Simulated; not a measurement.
Mt, 109 electrons, occupied as [Rn] 5f14 6d7 7s2 (a chosen configuration; the ground configuration is not known). Calculated with a radial shooting solver on a logarithmic mesh with Libxc functionals: scalar-relativistic Kohn-Sham, LDA (Slater exchange, VWN5 correlation), spin-unpolarised, spherical densities, point nucleus.

Unscreened Slater integrals over Kohn-Sham orbitals (cm^-1). Empty in this configuration: 7p.

integral,value
"F0(6d,6d)",100550
"F2(6d,6d)",51975
"F4(6d,6d)",34248
"F0(6d,7s)",83121
"G2(6d,7s)",30885
"F0(6d,5f)",128720
"F2(6d,5f)",36080
"F4(6d,5f)",17617
"G1(6d,5f)",12745
"G3(6d,5f)",11113
"G5(6d,5f)",8861.2
"F0(6d,6p)",119340
"F2(6d,6p)",55809
"G1(6d,6p)",60916
"G3(6d,6p)",38131
"F0(6d,7p)",53902
"F2(6d,7p)",16689
"G1(6d,7p)",9735.7
"G3(6d,7p)",6907.7
"F0(7s,7s)",74172
"F0(7s,5f)",95344
"G3(7s,5f)",3792.9
"F0(7s,6p)",91249
"G1(7s,6p)",9908.0
"F0(7s,7p)",51763
"G1(7s,7p)",22569
"F0(5f,5f)",255580
"F2(5f,5f)",129720
"F4(5f,5f)",86212
"F6(5f,5f)",63951
"F0(5f,6p)",183730
"F2(5f,6p)",74820
"G2(5f,6p)",37873
"G4(5f,6p)",29787
"F0(5f,7p)",56894
"F2(5f,7p)",5450.1
"G2(5f,7p)",1111.9
"G4(5f,7p)",996.83
"F0(6p,6p)",156880
"F2(6p,6p)",85847
"F0(6p,7p)",55817
"F2(6p,7p)",9772.2
"G0(6p,7p)",1342.7
"G2(6p,7p)",1835.7
"F0(7p,7p)",42593
"F2(7p,7p)",22055

Derived for the open shells (J is the average intra-shell exchange parameter used in DFT+U). 6d: Racah B = F2/49 - 5 F4/441 = 672.4 cm^-1, C = 35 F4/441 = 2718 cm^-1, C/B = 4.04, F4/F2 = 0.659, J = (F2 + F4)/14 = 6159 cm^-1.

Timing: the calculation behind this took 0.22 s of wall time on one thread (processor not recorded).
